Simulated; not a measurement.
Geometry optimisation, DFT LDA, scalar-relativistic, plane waves, PAW.

Input file:

```yaml
accuracy: low
crystal:
  lattice:
    - [7.4, 0.0, 0.0]
    - [-3.7, 6.408588, 0.0]
    - [0.0, 0.0, 14.9]
  atoms:
    - { symbol: Sn, position: [0.0, 0.0, 0.1644295] }
    - { symbol: S, position: [0.3333333, 0.1666667, 0.261745] }
    - { symbol: S, position: [0.1666667, 0.3333333, 0.0671141] }
    - { symbol: Sn, position: [0.0, 0.5, 0.1644295] }
    - { symbol: S, position: [0.3333333, 0.6666667, 0.261745] }
    - { symbol: S, position: [0.1666667, 0.8333333, 0.0671141] }
    - { symbol: Sn, position: [0.5, 0.0, 0.1644295] }
    - { symbol: S, position: [0.8333333, 0.1666667, 0.261745] }
    - { symbol: S, position: [0.6666667, 0.3333333, 0.0671141] }
    - { symbol: Sn, position: [0.5, 0.5, 0.1644295] }
    - { symbol: S, position: [0.8333333, 0.6666667, 0.261745] }
    - { symbol: S, position: [0.6666667, 0.8333333, 0.0671141] }
    - { symbol: Mg, position: [0.0088263, 0.5104325, 0.3577181] }
basis:
  ecutwfc: 420.0
kpoints:
  mp_grid: { grid: [2, 2, 1] }
hamiltonian:
  xc: lda
scf:
  occupations: { method: fermi_dirac, width: 0.05 }
  lower_state_search: "off"
relax:
  f_tol: 0.08
  max_steps: 25
  adjacent_minimum: "off"
```

Launched with:

```bash
$ dft run input.yaml --threads 2 --pin off --max-ram 5120MiB --backend cpu --events-out ev --progress --plain --runs-dir out
```

Task: Where does it end, and by what steps?

Result: The run converged. Limits of this set-up: slab without dipole correction, a typed lattice constant that wasn't relaxed here, low accuracy level. After 5 steps the energy has fallen by 0.690 eV; Sn4 moved furthest, 0.36 Å.

| step | energy less start (eV) | largest force component (eV/Å) | accepted |
| --- | --- | --- | --- |
| 0 | 0.0000 | 2.347 | yes |
| 1 | -0.4663 | 1.017 | yes |
| 2 | -0.6020 | 0.435 | yes |
| 3 | -0.6626 | 0.300 | yes |
| 4 | -0.6862 | 0.140 | yes |
| 5 | -0.6902 | 0.015 | yes |

```xyz
13
Lattice="7.4000 0.0000 0.0000 -3.7000 6.4086 0.0000 0.0000 0.0000 14.9000" Properties=species:S:1:pos:R:3
Sn 0.047 0.031 2.515
S 1.852 1.073 4.022
S 0.092 2.089 0.967
Sn -1.848 3.209 2.087
S -0.017 4.266 3.986
S -1.848 5.450 0.967
Sn 3.657 0.031 2.515
S 5.552 1.097 3.986
S 3.612 2.089 0.967
Sn 1.852 3.157 2.514
S 3.721 4.266 3.986
S 1.852 5.346 1.166
Mg -1.848 3.210 5.053
```

Whether the end is a true minimum wasn't checked by a vibrational analysis.

The run took 30 s on 2 threads of Intel(R) Xeon(R) Platinum 8259CL CPU @ 2.50GHz (Skylake/Cascade Lake), on a shared host, peak memory 0.99 GiB.
